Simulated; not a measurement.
Vertical ionisation energy (eV) of eight silicon and germanium compounds: PBE beside CAM-B3LYP, computed with an electronic-structure code for isolated molecules in the bases named; differences from unrounded values. The eight are the first of their class met in an unordered collection, after screening for sound electronic states; none was chosen by its value. Functionals give these values as differences of separate SCF runs (ΔSCF), EOM-CCSD as a root; each molecule has one DFT geometry for both levels.

| molecule | basis | CAM-B3LYP | PBE | difference |
|---|---|---|---|---|
| C₅H₁₂Si, SMILES C[C@@]1([SiH3])C[C@H]1C | def2-SVPD | 9.60 | 9.19 | -0.42 |
| F₃H₃Si₂, SMILES F[Si](F)(F)[SiH3] | def2-SVPD | 11.99 | 11.43 | -0.56 |
| C4H10Si2, SMILES C=C[Si@H]1CC[SiH2]1 | def2-SVPD | 8.94 | 8.59 | -0.35 |
| C4H11NSi, SMILES C(=C\C)/[Si@@H](N)C | def2-SVPD | 9.27 | 8.64 | -0.63 |
| CH10FNSi3, SMILES F[SiH2]C[SiH2]N[SiH3] | def2-SVPD | 9.43 | 8.86 | -0.57 |
| C₂H₇ClOSi₂, SMILES C=C([SiH3])[Si@H](O)Cl | def2-SVPD | 10.38 | 9.73 | -0.65 |
| CH9N3Si, SMILES NC[SiH](N)N | def2-TZVPD | 8.60 | 7.99 | -0.61 |
| Si(H)(F)2(OMe) (CH4F2OSi), SMILES CO[SiH](F)F | def2-SVPD | 11.80 | 11.29 | -0.51 |

PBE lies below CAM-B3LYP in 8 and above it in 0 of the eight; the mean signed difference is -0.54 and the largest -0.65 eV.
